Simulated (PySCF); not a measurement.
**29Si chemical shifts**

[PySCF 2.14.0 with density-fitted response routines: geometry: GFN2-xTB; shielding tensors at PBE0/pcSseg-1 (GIAO); rapidly exchanging positions averaged; non-relativistic Hamiltonian; single conformer; no solvent]

Shieldings were converted by a linear fit to measured shifts: 29Si (scatter 8.9 ppm rms, 25.8 ppm with the 6 outliers that the fit left out vs TMS, solution or neat liquid). Occasional misses reach two or three times the rms, and more in compound classes unlike the fitted ones.

**Question.** Give the 29Si shifts of `C=CC[Si@H](O)CC#N`, `O[SiH2]C(F)(F)C(F)(F)F`, `C=CCN(C)N[SiH3]`, `C=CN1[SiH2]CCC1=O`.

**Answer.** 
| compound | environment | δ (ppm) |
| --- | --- | --- |
| C=CC[Si@H](O)CC#N | silicon bonded to 2 C, O, H | -10.9 |
| O[SiH2]C(F)(F)C(F)(F)F | silicon bonded to C, O, 2 H | -33.0 |
| C=CCN(C)N[SiH3] | silicon bonded to N, 3 H | -56.6 |
| C=CN1[SiH2]CCC1=O | silicon bonded to C, N, 2 H, in a 5-membered ring | -26.9 |

**Question.** Order these by 29Si shift, lowest first.
A. C[SiH2]c1ccc(N)o1
B. O=CN[C@@H]1C=C[SiH2]C1
C. C[Si](C)(C=O)CC#N
D. C[C@H]1CC[Si]1(N)N
E. CC[Si@@H](S)SC

**Answer.** A (-55.7 ppm, silicon bonded to 2 C, 2 H), B (-33.4 ppm, silicon bonded to 2 C, 2 H, in a 5-membered ring), C (-19.9 ppm, silicon bonded to 4 C), D (-7.4 ppm, silicon bonded to 2 C, 2 N, in a 4-membered ring), E (4.1 ppm, silicon bonded to C, 2 S, H).

Run times: 9 timed runs behind this (PBE0/pcSseg-1 NMR shielding; inputs of 12 to 19 atoms) took 20 s to 1.9 min of wall time each (median 47 s), on one thread of various Arm Neoverse and Intel Xeon processors (where recorded). Some hosts were shared with other jobs.
